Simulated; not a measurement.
Correlation energies from several functionals, in hartree. Species: Zn2+ [Ar] 3d10; Ra+ [Rn] 7s1. Method: non-relativistic Kohn-Sham, PBE, spin-polarised, spherical densities, point nucleus; computed with a radial shooting solver on a logarithmic mesh with Libxc functionals. Every spin shell is full or empty, so the densities are truly spherical. Functionals are evaluated on that one density, not self-consistently.

functional     Zn2+      Ra+
PW92        -2.5728  -9.1478
VWN5        -2.5852  -9.1840
Wigner      -1.5012  -4.6795
PBEsol      -1.5542  -6.0452
LYP         -1.3725  -4.7324
P86         -1.5376  -6.0784
AM05        -2.3719  -8.6323
OP (B88)    -1.3342  -4.6427
TPSS        -1.3623  -5.4012
revTPSS     -1.3821  -5.4459
SCAN        -1.3645  -5.4393
r2SCAN      -1.3716  -5.4600
Tao-Mo      -1.2967  -5.2874

Of two timed runs behind this, the shorter took 0.12 s of wall time and the longer 0.22 s, on one thread (processor not recorded).
